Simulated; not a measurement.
Neutral berkelium inside a hard spherical wall (all orbitals vanish at R), configuration held at [Rn] 5f9 7s2 and not refilled when levels cross. Method: scalar-relativistic Kohn-Sham, r2SCAN, spin-unpolarised, spherical densities, finite nucleus; meta-GGA in the generalised Kohn-Sham scheme; Fermi nuclear charge, rms radius 5.82 fm (estimated from 0.836 A^(1/3) + 0.57 fm); computed with a radial shooting solver on a logarithmic mesh with Libxc functionals. Eigenvalues in eV, with the zero of energy where the potential of the charges vanishes at infinity; a dash marks a level that is unbound or too diffuse for the functional's potential to be trusted. A positive occupied level is held by the wall or, in an anion where self-interaction has pushed it up, behind a barrier. The pressure on the wall is -dE/dV.

R (bohr)  E (hartree)  kinetic (hartree)    e(6s)    e(6p)   e(7s)   e(5f)  e(6d, empty)  e(7p, empty)  pressure (GPa)
free      -32051.8881          38549.338  -55.646  -24.645  -4.017  -3.581        -0.725        -0.650               0
20        -32051.8881          38549.338  -55.646  -24.645  -4.017  -3.581        -0.725        -0.650        < 0.0001
15        -32051.8881          38549.338  -55.645  -24.644  -4.016  -3.579        -0.723        -0.642        0.000113
10        -32051.8861          38549.360  -55.518  -24.517  -3.916  -3.454        -0.587        -0.329          0.0473
8         -32051.8735          38549.454  -55.069  -24.077  -3.507  -3.015        -0.122         0.633           0.521
7         -32051.8495          38549.598  -54.525  -23.550  -2.912  -2.482         0.463         1.883            1.78
6         -32051.7860          38549.919  -53.561  -22.636  -1.605  -1.534         1.564         4.427            6.51
5         -32051.6054          38550.738  -51.793  -21.009   1.515   0.241         3.782        10.030            28.3
4         -32050.9869          38553.478  -47.917  -17.458  10.338   4.325         9.145        24.248             170
3.5       -32050.1054          38557.356  -43.919  -13.576  21.005   8.763        15.113        39.864             499
3         -32047.9965          38566.295  -36.673   -5.847  42.823  17.094        26.809        69.371            1700

Timing: 11 timed runs behind this took 0.14 to 0.17 s of wall time each (median 0.16 s), on one thread of Arm Neoverse V2. The hosts were shared, so the times are rough.
